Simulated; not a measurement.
Consider the substitution at a C–Cl bond: `B[SiH2]CCl` + `[SiH3]S` → `B[SiH2]CS[SiH3]` + HCl.

Calculated with an electronic-structure code (gas phase, PBE0-D4/def2-TZVP geometries, no zero-point term in ΔE). CCSD(T)/CBS adds triple-zeta CCSD(T) − MP2 to the extrapolated MP2 energy (def2 sets, frozen cores). This one scheme is used for every species. DFT in def2-TZVPP. One conformer a species, not always the lowest. Close contacts that the SMILES don't draw, and that count in the energies: Cl···B 2.22 Å in `B[SiH2]CCl`.

CCSD(T)/CBS gives -3.3 kcal/mol.

(1) Another level gave -1.3 kcal/mol. Which?
A. PBE0-D4/def2-TZVPP
B. MP2/def2-TZVPP
C. PBE/def2-TZVPP
D. BHLYP-D4/def2-TZVPP

Largest T1 diagnostic among the species: 0.012.

Results:

(1) A. PBE0-D4 -1.3, MP2/def2-TZVPP -2.9, BHLYP-D4 -5.1, PBE 1.0 kcal/mol.

From PBE to PBE0 (25 % exact exchange), in def2-TZVPP and without D4, ΔE moves by −1.3 kcal/mol. At CCSD(T), def2-SVP lies −0.8 kcal/mol from the extrapolated value and def2-TZVPP +0.1 kcal/mol. Leaving LDA and LC-ωPBE aside and taking each functional with its dispersion term where it has one, the values, not all of them listed here, spread over 5.2 kcal/mol, from BHLYP-D4 to PBE-D4. LDA lies +2.6 kcal/mol from PBE without D4.

CCSD(T)/CBS has its own doubt, a few kJ/mol and more with outer-core shells, so smaller differences from it don't rank the levels.

Wall-clock times of runs on species here (2 to 14 atoms): CCSD(T)/def2-SVP single point (4 runs), 0.1 to 6 s each; BHLYP-D4/def2-TZVPP single point (4 runs), 0.25 to 4.2 s each; PBE0-D4/def2-TZVP relaxation (4 runs), 0.65 to 66 s each; PBE0-D4/def2-TZVP vibrational analysis (4 runs), 1.5 s to 3.7 min each. They ran on 2 to 4 threads of Arm Neoverse V2 (where recorded). Some hosts were shared with other jobs. The program was a development build.
